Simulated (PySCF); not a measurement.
Numbering as in the mapped SMILES `[CH2:1]=[C:2]1[O:3][CH2:4][CH:5]=[CH:6][SiH2:7][O:8]1`; H(Xn) means a hydrogen on atom n. Ha(C1) is cis to O3; Hb(C1) is trans to O3.

PySCF 2.14.0 with density-fitted response routines calculation with GFN2-xTB geometry and shielding tensors at PBE0/pcSseg-1 (GIAO); averaged over atoms made equivalent by symmetry, fast rotation or ring inversion, non-relativistic Hamiltonian, no solvent, a single conformation.

List the cross peaks expected in HSQC, COSY and HMBC spectra.

Results:



HSQC (one-bond C–H):
```
           δH          δC
 6.79 (H(C5))  158.2 (C5)
 6.01 (H(C6))  128.7 (C6)
 4.81 (H(C4))   84.2 (C4)
4.06 (Hb(C1))   77.7 (C1)
3.95 (Ha(C1))   77.7 (C1)
```

COSY cross peaks (H two or three bonds apart, from the bond graph; peaks can be absent where the dihedral angle is near 90°):
```
           δH             δH
 6.79 (H(C5))   6.01 (H(C6))
 6.79 (H(C5))   4.81 (H(C4))
 6.01 (H(C6))  5.17 (H(Si7))
4.06 (Hb(C1))  3.95 (Ha(C1))
```

HMBC (two and three bonds, from the bond graph):
```
           δH                                  δC
 6.79 (H(C5))               128.7 (C6), 84.2 (C4)
 6.01 (H(C6))               158.2 (C5), 84.2 (C4)
5.17 (H(Si7))  174.4 (C2), 158.2 (C5), 128.7 (C6)
 4.81 (H(C4))  174.4 (C2), 158.2 (C5), 128.7 (C6)
4.06 (Hb(C1))                          174.4 (C2)
3.95 (Ha(C1))                          174.4 (C2)
```

Scale: TMS for 1H (σref 31.72), 13C (σref 186.93) (reference shieldings calculated alike).

Shifts are as computed. Against solution values, carbons near 30 ppm lie about +3 ppm off and those near 130 ppm about +5 ppm. Of 1211 compounds with measured shifts, 218 miss one by over three times the rms of a fit or turn the order of signals round; such compounds aren't used in these exercises.

Run time: the PBE0/pcSseg-1 NMR shielding run behind this (16 atoms in its input) needed 61 s of wall time on one thread of Arm Neoverse N1, with a peak memory of 0.83 GiB. The host was shared, so the time is rough.
